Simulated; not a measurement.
A set of 12 reactions (ligand exchange), with CCSD(T)/CBS values in kJ/mol:

```csv
reaction,ΔE
`[NH2][V](=[O])([OH])[OH]` + HCl → `[NH2][V](=[O])([OH])[Cl]` + H₂O,-51.4
`C[Si](O)([SiH3])S` + H–F → `C[Si](F)([SiH3])S` + H₂O,-40.7
`NB(O)O` + H₂Te → `NB(O)[TeH]` + H₂O,71.4
`C=C[SiH](Cl)Cl` + `S[SiH2]Cl` → `C=C[SiH](Cl)S[SiH2]Cl` + HCl,25.6
`C/N=C\[Se]C` + `[AsH3]` → `C[Se][AsH2]` + `C=NC`,-45.6
`CO[SiH]([SiH3])S` + NH₃ → `CO[SiH](N)[SiH3]` + H₂S,12.9
`C[BH][AlH][SiH2]C` + `BNC` → `BN(C)[SiH2]C` + `C[BH][AlH2]`,-38.0
`[OH][Al]([Cl])[Br]` + HCl → `[OH][Al]([Cl])[Cl]` + HBr,1.1
`[NH2][Nb]([F])(=[S])[Cl]` + CH₃OH → `C[O][Nb]([NH2])(=[S])[Cl]` + H–F,6.3
`O=C[SiH]([SiH3])Cl` + CH₃NH₂ → `CN[SiH]([SiH3])Cl` + `C=O`,-79.8
`C[NH][GeH2][OH]` + HCl → `C[NH][GeH2][Cl]` + H₂O,-53.1
`FC[SiH](F)F` + `[SH][GeH3]` → `F[SiH](F)[S][GeH3]` + `CF`,-92.5
```

Calculated with an electronic-structure code (gas phase, PBE0-D4/def2-TZVP geometries, no zero-point term in ΔE). CCSD(T)/CBS is the MP2 limit (def2-TZVPP, def2-QZVPP) plus CCSD(T) − MP2 in def2-TZVPP, frozen cores. This one scheme is used for every species. Functionals use def2-TZVPP. B3LYP here is the variant with VWN-RPA as its local correlation; programs differ in this. Elements past krypton have def2 core potentials. For As, Br, Ge, Nb, Se, Te, V outer-core shells are correlated without core-valence functions, which leaves a few kJ/mol of doubt a bond. Scalar relativity is left out up to krypton. Each species was taken in one conformer, which may not be the lowest.

Give the mean, mean absolute and largest difference (level minus CCSD(T)/CBS, kJ/mol) for: PBE-D4, r2SCAN-D4, PBE0-D4, B3LYP-D4, ωB97X-V, ωB97M-V, B2PLYP, r2SCAN, HF/def2-TZVPP, HF/def2-QZVPP, MP2/def2-QZVPP, SCS-MP2/def2-QZVPP, MP2/CBS(def2), CCSD/CBS(def2). (An estimate is asked.)

The calculation gave: 
```
             level  mean  mean absolute  largest
            PBE-D4   4.9            6.4     23.6
         r2SCAN-D4   4.1            5.1     13.3
           PBE0-D4   2.8            4.2     17.2
          B3LYP-D4   1.9            3.2     10.2
           ωB97X-V   3.1            4.4     13.4
           ωB97M-V   1.9            4.1     12.2
            B2PLYP   2.7            4.8     12.3
            r2SCAN   4.9            6.0     15.3
     HF/def2-TZVPP   3.3           11.8     32.0
     HF/def2-QZVPP   2.9           12.3     31.9
    MP2/def2-QZVPP  -4.4            6.0    -24.5
SCS-MP2/def2-QZVPP  -2.2            3.5    -15.9
     MP2/CBS(def2)  -5.1            6.7    -25.2
    CCSD/CBS(def2)   0.7            2.4      4.8
```

The largest T1 diagnostic in the set is 0.033, for `[NH2][V](=[O])([OH])[OH]` (customary mark 0.02).

CCSD(T)/CBS is a level of theory with its own doubt, and the functionals carry their triple-zeta basis error, so these figures describe this set and don't rank the functionals.

Wall-clock times of runs on species here (2 to 15 atoms): PBE-D4/def2-TZVPP single point (41 runs), 0.2 to 14 s each on 2 to 4 threads, plus one NVIDIA H100 GPU for 3 of the runs; B97M-V/def2-TZVPP single point (32 runs), 0.45 to 26 s each on 2 to 4 threads, plus one NVIDIA H100 GPU for one of the runs; CCSD(T)/def2-QZVPP single point (12 runs), 0.75 s to 2.5 min each on 2 threads, plus one NVIDIA H100 GPU for one of the runs; PBE0-D4/def2-TZVP vibrational analysis (32 runs), 0.8 s to 10 min each on 2 to 4 threads, plus one NVIDIA H100 GPU for one of the runs. They ran on various AMD EPYC, Arm Neoverse and Intel Xeon processors (where recorded). Some hosts and some GPUs were shared, and the program was a development build.
